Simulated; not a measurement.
The numbers below are computed, except where a source is named.
All-electron atom: the thorium ion Th32+ in [Kr] 4d10 4f12 (the NIST ground configuration).

Level of theory: Dirac Kohn-Sham, LDA (Slater exchange, Perdew-Wang correlation), spin-unpolarised, spherical densities, point nucleus; open shells are shared between the two j in proportion to 2j + 1 (a radial shooting solver on a logarithmic mesh with Libxc functionals).

Energy parts (hartree):
| part | energy |
|---|---|
| total | -26026.0090 |
| kinetic | 31633.6898 |
| electron-nucleus | -64768.7615 |
| Hartree | 7515.8328 |
| exchange-correlation | -406.7701 |

Orbitals (lengths in bohr, moments of r in powers of bohr; r(90%) holds 90 % of the orbital's charge):
orbital     occ.  eigenvalue (hartree)      <r>  r(90%)
1s1/2          2             -4070.132  0.01409  0.0260
2s1/2          2             -783.8232  0.05843  0.0923
2p1/2          2             -756.7983  0.04745  0.0801
2p3/2          4             -630.5732  0.05740  0.0933
3s1/2          2             -223.0533   0.1518   0.224
3p1/2          2             -210.8038   0.1428   0.216
3p3/2          4             -181.7669   0.1606   0.240
3d3/2          4             -162.2499   0.1386   0.215
3d5/2          6             -156.2742   0.1439   0.222
4s1/2          2             -81.23858   0.3264   0.467
4p1/2          2             -75.74230   0.3242   0.469
4p3/2          4             -67.90504   0.3574   0.514
4d3/2          4             -59.10793   0.3516   0.518
4d5/2          6             -57.61247   0.3612   0.531
4f5/2    5.14286             -46.15077   0.3426   0.523
4f7/2    6.85714             -45.74521   0.3469   0.529

The highest occupied level is 4f7/2 at -1244.8 eV. For comparison, the ionisation energy in NIST's Atomic Spectra Database is 1240 eV (theoretical). In exact Kohn-Sham theory the highest level is minus the ionisation energy, but local and semilocal functionals leave it too shallow, through self-interaction and a potential that decays too fast; potentials with the right tail come closer.

Beside tabulated values, note that spin-unpolarised runs miss the spin-polarisation part of the exchange energy of open shells.

Time and hardware: the calculation behind this needed 0.13 s of wall time on one thread (processor not recorded).
